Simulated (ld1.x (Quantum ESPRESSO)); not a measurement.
polonium (Po), TM: configuration errors across variants

```
Element                 : Po (Z = 84)
Generator               : ld1.x (Quantum ESPRESSO) 7.5
Type                    : norm-conserving Troullier–Martins (Kleinman–Bylander form)
Functional              : PBE
Relativity              : non-relativistic
Frozen core             : [Xe] 4f14 5d10
Valence charge          : 6
Reference configuration : 6s2 6p4
Partial waves           : 6p (bound): rc 2.00 bohr; 6s (bound): rc 1.90 bohr
Local potential         : the s channel
Core correction         : none
```

All-electron excitation energies from the reference (eV): (1) 6s2 6p3 9.302; (2) 6s2 6p2 26.215; (3) 6s2 6p1 51.407; (4) 6s1 6p5 7.492; (5) 6s2 6p0 85.408; (6) 6s0 6p6 15.118; (7) 6s2 6p4.3 -1.434.

Tests that are not counted but printed errors over 1 eV. “local potential the p channel”: 6s2 6p1 (solver errors, printed error -9.8 eV); 6s2 6p0 (solver errors, printed error +24.6 eV).

2 further variants failed, have other tests or another functional or relativity, and are left out.

A true bound ghost makes a file unfit for plane-wave use even where its test errors are small: the radial tests pick states by their node count and pass the ghost by. Where a test does run into it, the solver fails or the error is huge.

Errors AE − PS in meV (a dash: test not solved or not reliable):

| change | (1) | (2) | (3) | (4) | (5) | (6) | (7) | bound ghosts |
| --- | --- | --- | --- | --- | --- | --- | --- | --- |
| base | -2.7 | -16 | -41 | +5.1 | -33 | +23 | -0.1 | none |
| core correction a·sin(br)/r model core inside 2.00 bohr | -2.5 | -22 | -92 | -5.3 | -260 | -20 | 0.0 | none |
| local potential the p channel | -7.4 | -46 | – | +3.0 | – | +26 | -0.3 | s |
| all radii scaled by about 0.73 (s 1.40, p 1.46 bohr) | +8.0 | +61 | +249 | +26 | +764 | +83 | +0.2 | p |
| wave 6s (bound): rc 1.90 bohr becomes 6s (bound): rc 1.80 bohr | -2.5 | -15 | -35 | +5.2 | -16 | +21 | -0.1 | none |
| wave 6s (bound): rc 1.90 bohr becomes 6s (bound): rc 2.32 bohr | -2.5 | -15 | -39 | +4.9 | -30 | +23 | -0.1 | none |
| core correction a·sin(br)/r model core inside 1.00 bohr | -1.7 | -17 | -75 | -6.1 | -228 | -25 | 0.0 | none |

(1) Give the same row for: wave 6s (bound): rc 1.90 bohr becomes 6s (bound): rc 2.80 bohr.

## Answers

(1) +0.2, +0.2, +7.7, -1.1, +76, -0.9, +0.1; bound ghosts: none.

Cost: 8 timed runs behind this needed 0.92 to 1.4 s of wall time each (median 0.97 s), on one thread (processor not recorded).
